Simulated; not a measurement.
Species: Bk+. Configuration: [Rn] 5f9 7s1.

Method: scalar-relativistic Kohn-Sham, LDA (Slater exchange, VWN5 correlation), spin-polarised, spherical densities, finite nucleus; open shells are filled with parallel spins first (spin-orbit coupling, left out, can overturn this in heavy ions); Fermi nuclear charge, rms radius 5.82 fm (estimated from 0.836 A^(1/3) + 0.57 fm); hard spherical wall at 12 bohr; computed with a radial shooting solver on a logarithmic mesh with Libxc functionals.

Energy parts (eV):
part                       energy
total                  -871649.46
kinetic                1047872.78
electron-nucleus      -2227420.09
Hartree                 321625.81
exchange-correlation    -13727.96

Orbitals (lengths in bohr, moments of r in powers of bohr; <r^-3> diverges for s and p1/2; r(90%) holds 90 % of the orbital's charge):
[
 {"orbital": "1s up", "occ.": "1", "eigenvalue (eV)": "-131968.9", "<r>": "0.01261", "<r^-3>": "-", "<r^2>": "0.0002250", "r(90%)": "0.0235"},
 {"orbital": "1s down", "occ.": "1", "eigenvalue (eV)": "-131968.9", "<r>": "0.01261", "<r^-3>": "-", "<r^2>": "0.0002250", "r(90%)": "0.0235"},
 {"orbital": "2s up", "occ.": "1", "eigenvalue (eV)": "-25196.34", "<r>": "0.05288", "<r^-3>": "-", "<r^2>": "0.003336", "r(90%)": "0.0828"},
 {"orbital": "2s down", "occ.": "1", "eigenvalue (eV)": "-25196.30", "<r>": "0.05288", "<r^-3>": "-", "<r^2>": "0.003336", "r(90%)": "0.0828"},
 {"orbital": "2p up", "occ.": "3", "eigenvalue (eV)": "-20542.49", "<r>": "0.05001", "<r^-3>": "59640", "<r^2>": "0.003070", "r(90%)": "0.0819"},
 {"orbital": "2p down", "occ.": "3", "eigenvalue (eV)": "-20542.45", "<r>": "0.05000", "<r^-3>": "59640", "<r^2>": "0.003070", "r(90%)": "0.0819"},
 {"orbital": "3s up", "occ.": "1", "eigenvalue (eV)": "-6473.270", "<r>": "0.1366", "<r^-3>": "-", "<r^2>": "0.02139", "r(90%)": "0.201"},
 {"orbital": "3s down", "occ.": "1", "eigenvalue (eV)": "-6472.687", "<r>": "0.1366", "<r^-3>": "-", "<r^2>": "0.02138", "r(90%)": "0.201"},
 {"orbital": "3p up", "occ.": "3", "eigenvalue (eV)": "-5197.126", "<r>": "0.1420", "<r^-3>": "14770", "<r^2>": "0.02342", "r(90%)": "0.213"},
 {"orbital": "3p down", "occ.": "3", "eigenvalue (eV)": "-5196.519", "<r>": "0.1420", "<r^-3>": "14770", "<r^2>": "0.02342", "r(90%)": "0.213"},
 {"orbital": "3d up", "occ.": "5", "eigenvalue (eV)": "-4174.626", "<r>": "0.1295", "<r^-3>": "1561", "<r^2>": "0.01959", "r(90%)": "0.200"},
 {"orbital": "3d down", "occ.": "5", "eigenvalue (eV)": "-4174.131", "<r>": "0.1295", "<r^-3>": "1561", "<r^2>": "0.01959", "r(90%)": "0.200"},
 {"orbital": "4s up", "occ.": "1", "eigenvalue (eV)": "-1702.694", "<r>": "0.2941", "<r^-3>": "-", "<r^2>": "0.09757", "r(90%)": "0.420"},
 {"orbital": "4s down", "occ.": "1", "eigenvalue (eV)": "-1702.259", "<r>": "0.2941", "<r^-3>": "-", "<r^2>": "0.09757", "r(90%)": "0.420"},
 {"orbital": "4p up", "occ.": "3", "eigenvalue (eV)": "-1286.504", "<r>": "0.3190", "<r^-3>": "3996", "<r^2>": "0.1155", "r(90%)": "0.460"},
 {"orbital": "4p down", "occ.": "3", "eigenvalue (eV)": "-1286.099", "<r>": "0.3190", "<r^-3>": "3996", "<r^2>": "0.1155", "r(90%)": "0.460"},
 {"orbital": "4d up", "occ.": "5", "eigenvalue (eV)": "-897.7946", "<r>": "0.3300", "<r^-3>": "388.9", "<r^2>": "0.1252", "r(90%)": "0.487"},
 {"orbital": "4d down", "occ.": "5", "eigenvalue (eV)": "-897.3487", "<r>": "0.3300", "<r^-3>": "388.9", "<r^2>": "0.1251", "r(90%)": "0.487"},
 {"orbital": "4f up", "occ.": "7", "eigenvalue (eV)": "-497.0026", "<r>": "0.3215", "<r^-3>": "88.89", "<r^2>": "0.1204", "r(90%)": "0.495"},
 {"orbital": "4f down", "occ.": "7", "eigenvalue (eV)": "-496.3848", "<r>": "0.3214", "<r^-3>": "88.90", "<r^2>": "0.1203", "r(90%)": "0.495"},
 {"orbital": "5s up", "occ.": "1", "eigenvalue (eV)": "-392.0671", "<r>": "0.6013", "<r^-3>": "-", "<r^2>": "0.4042", "r(90%)": "0.848"},
 {"orbital": "5s down", "occ.": "1", "eigenvalue (eV)": "-390.1886", "<r>": "0.6004", "<r^-3>": "-", "<r^2>": "0.4030", "r(90%)": "0.846"},
 {"orbital": "5p up", "occ.": "3", "eigenvalue (eV)": "-259.7481", "<r>": "0.6800", "<r^-3>": "1007", "<r^2>": "0.5190", "r(90%)": "0.966"},
 {"orbital": "5p down", "occ.": "3", "eigenvalue (eV)": "-257.4154", "<r>": "0.6788", "<r^-3>": "1013", "<r^2>": "0.5173", "r(90%)": "0.965"},
 {"orbital": "5d up", "occ.": "5", "eigenvalue (eV)": "-129.0150", "<r>": "0.7900", "<r^-3>": "81.32", "<r^2>": "0.7089", "r(90%)": "1.15"},
 {"orbital": "5d down", "occ.": "5", "eigenvalue (eV)": "-126.3099", "<r>": "0.7887", "<r^-3>": "81.86", "<r^2>": "0.7068", "r(90%)": "1.15"},
 {"orbital": "5f up", "occ.": "7", "eigenvalue (eV)": "-11.3557", "<r>": "1.226", "<r^-3>": "8.896", "<r^2>": "1.879", "r(90%)": "1.99"},
 {"orbital": "5f down", "occ.": "2", "eigenvalue (eV)": "-8.7411", "<r>": "1.261", "<r^-3>": "8.661", "<r^2>": "2.025", "r(90%)": "2.08"},
 {"orbital": "6s up", "occ.": "1", "eigenvalue (eV)": "-62.1499", "<r>": "1.326", "<r^-3>": "-", "<r^2>": "1.965", "r(90%)": "1.89"},
 {"orbital": "6s down", "occ.": "1", "eigenvalue (eV)": "-59.6417", "<r>": "1.334", "<r^-3>": "-", "<r^2>": "1.990", "r(90%)": "1.90"},
 {"orbital": "6p up", "occ.": "3", "eigenvalue (eV)": "-31.3171", "<r>": "1.675", "<r^-3>": "152.6", "<r^2>": "3.168", "r(90%)": "2.43"},
 {"orbital": "6p down", "occ.": "3", "eigenvalue (eV)": "-29.3902", "<r>": "1.693", "<r^-3>": "147.1", "<r^2>": "3.240", "r(90%)": "2.46"},
 {"orbital": "6d up", "occ.": "0", "eigenvalue (eV)": "-7.2712", "<r>": "2.955", "<r^-3>": "4.308", "<r^2>": "10.27", "r(90%)": "4.61"},
 {"orbital": "6d down", "occ.": "0", "eigenvalue (eV)": "-6.1303", "<r>": "3.094", "<r^-3>": "3.861", "<r^2>": "11.36", "r(90%)": "4.89"},
 {"orbital": "6f up", "occ.": "0", "eigenvalue (eV)": "-0.3291", "<r>": "6.802", "<r^-3>": "0.1066", "<r^2>": "49.72", "r(90%)": "9.25"},
 {"orbital": "6f down", "occ.": "0", "eigenvalue (eV)": "-0.0890", "<r>": "7.039", "<r^-3>": "0.1056", "<r^2>": "52.90", "r(90%)": "9.42"},
 {"orbital": "7s up", "occ.": "1", "eigenvalue (eV)": "-9.9166", "<r>": "3.544", "<r^-3>": "-", "<r^2>": "14.05", "r(90%)": "5.11"},
 {"orbital": "7s down", "occ.": "0", "eigenvalue (eV)": "-8.8911", "<r>": "3.646", "<r^-3>": "-", "<r^2>": "14.94", "r(90%)": "5.30"},
 {"orbital": "7p up", "occ.": "0", "eigenvalue (eV)": "-5.4713", "<r>": "4.762", "<r^-3>": "14.94", "<r^2>": "25.26", "r(90%)": "6.85"},
 {"orbital": "7p down", "occ.": "0", "eigenvalue (eV)": "-4.7901", "<r>": "5.019", "<r^-3>": "12.69", "<r^2>": "28.04", "r(90%)": "7.24"}
]

The highest occupied level is 5f down at -8.741 eV. The configuration is held as typed, so some empty levels lie below it. The pressure on the wall is 0.000192 GPa. Summed over all electrons, <r^2> = 69.66 bohr^2, which gives a Langevin (diamagnetic) susceptibility term of -55.2 x 10^-6 cm^3/mol. The density falls to 0.001 e/bohr^3 at r = 4.43 bohr. The electron density at the nucleus is 1.05e+07 e/bohr^3 (large components only). The spin density at the nucleus is 249.8 e/bohr^3 (1s 0.8, 2s -3.2, 3s -14.4, 4s 10.4, 5s -56.0, 6s 44.5, 7s 267.7).

Time and hardware: the run behind this took 0.37 s on one thread (processor not recorded).
